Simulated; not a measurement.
Question: Species: No+. Configuration: [Rn] 5f14 6d1 (not the ground configuration). All-electron calculation, Dirac Kohn-Sham, BLYP, spin-unpolarised, spherical densities, finite nucleus; open shells fill j = l - 1/2 first; Fermi nuclear charge, rms radius 5.9 fm (estimated from 0.836 A^(1/3) + 0.57 fm). Program: a radial shooting solver on a logarithmic mesh with Libxc functionals.

Spin-orbit splittings of the eigenvalues, e(l+1/2) - e(l-1/2), with zeta = 2 splitting/(2l+1) and mean radii in bohr:

| shell | occ. | splitting (eV) | zeta (eV) | <r> j=l-1/2 | <r> j=l+1/2 |
|---|---|---|---|---|---|
| 2p | 6 | 6487 | 4325 | 0.03804 | 0.04973 |
| 3p | 6 | ? | ? | 0.1168 | 0.1377 |
| 3d | 10 | 290.1 | 116.0 | 0.1180 | 0.1240 |
| 4p | 6 | 420.3 | 280.2 | 0.2666 | 0.3060 |
| 4d | 10 | 73.70 | 29.48 | 0.2991 | 0.3103 |
| 4f | 14 | 20.72 | 5.919 | 0.2921 | 0.2974 |
| 5p | 6 | 110.8 | 73.87 | 0.5610 | 0.6437 |
| 5d | 10 | 16.25 | 6.501 | 0.7005 | 0.7287 |
| 5f | 14 | 2.332 | 0.6662 | 1.039 | 1.087 |
| 6p | 6 | 16.41 | 10.94 | 1.350 | 1.657 |
| 6d | 1 | 0.5473 | 0.2189 | 3.054 | 3.320 |
| 7p | 0 | 1.143 | 0.7621 | 4.387 | 5.216 |

Estimate the 3p splitting.

Answer: 1535 eV (zeta = 1023 eV).

Run time: the run behind this took 0.21 s of wall time on one thread of Arm Neoverse V2. The host was shared, so the time is rough.
